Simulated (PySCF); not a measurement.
In2(mu-F)2(Me)4 (C4H12F2In2), SMILES [In]([CH3])([F])[CH3].[CH3][In]([F])[CH3] (of the two monomers; the molecule is their bridged dimer), neutral, multiplicity 1.

Geometry: PBE0-D3(BJ)/def2-SVP. The isomer is the one that the SMILES or the coordinates give; other isomers of the formula were not compared. The def2 effective core potentials stand for the cores of In; spin–orbit coupling is left out.

Two levels are set side by side: TDA-PBE/def2-SVP (PySCF) and TDA-LC-ωPBE/def2-SVP (PySCF). Vertical, same geometry. The lowest singlet is HOMO→LUMO+1 100 % with PBE and HOMO→LUMO 70 %, HOMO−1→LUMO+3 27 % with the other functional; states are paired by order. Differences are taken from unrounded values.

```json
[
 {"quantity": "lowest singlet excitation (eV)", "TDA-PBE": "5.55"},
 {"quantity": "lowest triplet excitation (TDA) (eV)", "TDA-PBE": "5.15"},
 {"quantity": "first bright state (f over 0.05) (eV)", "TDA-PBE": "6.72"},
 {"quantity": "its oscillator strength", "TDA-PBE": "0.10"}
]
```

**Question.** These are the TDA-PBE values. What does TDA-LC-ωPBE give? (An estimate is asked for; the answer gives what the named calculation found.)

**Answer.** 
```json
[
 {"quantity": "lowest singlet excitation (eV)", "TDA-LC-ωPBE": "7.05", "TDA-PBE minus TDA-LC-ωPBE": "-1.50"},
 {"quantity": "lowest triplet excitation (TDA) (eV)", "TDA-LC-ωPBE": "6.14", "TDA-PBE minus TDA-LC-ωPBE": "-0.99"},
 {"quantity": "first bright state (f over 0.05) (eV)", "TDA-LC-ωPBE": "7.82", "TDA-PBE minus TDA-LC-ωPBE": "-1.10"},
 {"quantity": "its oscillator strength", "TDA-LC-ωPBE": "0.91", "TDA-PBE minus TDA-LC-ωPBE": "-0.81"}
]
```

Functionals without exact exchange tend to place singlet excitations lower, as here. Differences between two approximate levels are no errors against the true value.

Rough cost on one machine, each run with all the roots and properties that it gave: TDA-LC-ωPBE against TDA-PBE about 3 times.
